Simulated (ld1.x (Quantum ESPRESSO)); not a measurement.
# Hf (Z = 72): excitation energies, all-electron against ultrasoft

```
Element                 : hafnium
Generator               : ld1.x (Quantum ESPRESSO) 7.5
Type                    : ultrasoft
Functional              : LDA (PZ)
Relativity              : scalar-relativistic
Frozen core             : [Kr] 4d10
Valence charge          : 26
Reference configuration : 4f14 5s2 5p6 5d2 6s0 6p0 (charge +2)
Partial waves           : 5s (bound): rcut 1.85, rcutus 2.20 bohr; 6s (bound, empty): rcut 1.85, rcutus 2.20 bohr; 5p (bound): rcut 2.20, rcutus 2.70 bohr; 6p (bound, empty): rcut 2.20, rcutus 2.70 bohr; 5d (bound): rcut 2.00, rcutus 2.20 bohr; 5d channel at -0.25 Ry: rcut 2.00, rcutus 2.20 bohr; 4f (bound): rcut 0.75, rcutus 0.95 bohr; 4f channel at 0.8 Ry: rcut 0.75, rcutus 0.95 bohr
Local potential         : all-electron potential smoothed inside 1.10 bohr (lloc = -2)
Core correction         : none
Augmentation charge     : PSQ, inside the norm-conserving radii
```

Energies are relative to the spin-unpolarised reference configuration 4f14 5s2 5p6 5d2 6s0 6p0; without spin polarisation the order of configurations can differ from experiment. Not all tests gave a result: test run stopped at test 6 of 9 (negative rho).

```tsv
valence configuration	charge	ΔE all-electron (eV)	error AE − PS (meV)
4f14 5s2 5p6 5d2 6s2 6p0	0	-22.701	-2.6
4f14 5s2 5p6 5d2 6s1 6p0	+1	-14.502	+1.7
4f14 5s2 5p6 5d1 6s0 6p0	+3	22.102	-8.2
4f14 5s2 5p6 5d2 6s1 6p1	0	-18.788	+3.3
4f13 5s2 5p6 5d3 6s2 6p0	0	-5.140	+571
```

Levels in the configuration 4f14 5s2 5p6 5d2 6s2 6p0:

```csv
level,all-electron (eV),pseudo (eV)
4f,-17.032,-16.936
5s,-67.168,-67.193
5p,-35.710,-35.738
5d,-2.873,-2.884
6s,-5.269,-5.261
```

The run behind this took 2.1 s (wall time) on one thread (processor not recorded).
